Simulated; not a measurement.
Reactions of C2H5FZn, SMILES `C[CH2][Zn][F]`.

Calculated with an electronic-structure code (gas phase, PBE0-D4/def2-TZVP geometries, no zero-point term in ΔE). CCSD(T)/CBS adds triple-zeta CCSD(T) − MP2 to the extrapolated MP2 energy (def2 sets, frozen cores). This one scheme is used for every species. DFT in def2-TZVPP. def2 core potentials past Kr. For Ge, In, Se, Te outer-core shells are correlated without core-valence functions, which leaves a few kJ/mol of doubt a bond. Scalar relativity is left out up to krypton. Each species was taken in one conformer, which may not be the lowest.

| reaction | PBE-D4 (kJ/mol) | CCSD(T)/CBS(def2) (kJ/mol) |
| --- | --- | --- |
| `C[CH2][Zn][F]` + `N[SiH](S)Cl` → `CS[SiH](N)Cl` + `[CH3][Zn][F]` | -6 | -6 |
| `C[CH2][Zn][F]` + `OB(O)[TeH]` → `CC[Te]B(O)O` + `[F][ZnH]` | 4 | -1 |
| `C[CH2][Zn][F]` + H₂ → `[F][ZnH]` + `CC` | -43 | -45 |
| `C[CH2][Zn][F]` + `B[SeH]` → `B[Se]CC` + `[F][ZnH]` | 9 | 9 |
| `C[CH2][Zn][F]` + H₂Se → `[F][Zn][CH2][SeH]` + CH₄ | -10 | -14 |
| `C[CH2][Zn][F]` + `C[O][In]([NH2])[NH2]` → `C[CH2][Zn][NH2]` + `C[O][In]([NH2])[F]` | 12 | 19 |
| `C[CH2][Zn][F]` + CH₃OH → `C[O][Zn][F]` + `CC` | -29 | -40 |
| `C[CH2][Zn][F]` + CH₄ → `C[CH2][Zn][CH3]` + H–F | 111 | 112 |
| `C[CH2][Zn][F]` + `[CH3][GeH]([OH])[SeH]` → `C[O][GeH]([CH3])[SeH]` + `[CH3][Zn][F]` | 38 | 39 |
| `C[CH2][Zn][F]` + `C[O][InH2]` → `C[O][Zn][F]` + `C[CH2][InH2]` | 44 | 32 |

Largest T1 diagnostic: 0.018, for `[F][ZnH]`.

Wall times of runs on species here: PBE0-D4/def2-TZVP vibrational analysis (20 runs), 0.15 s to 3.6 min each. They ran on 2 to 4 threads of various AMD EPYC, Arm Neoverse and Intel Xeon processors (where recorded), plus one NVIDIA H100 GPU for 2 of the runs. Some shared hosts and GPUs; development build.
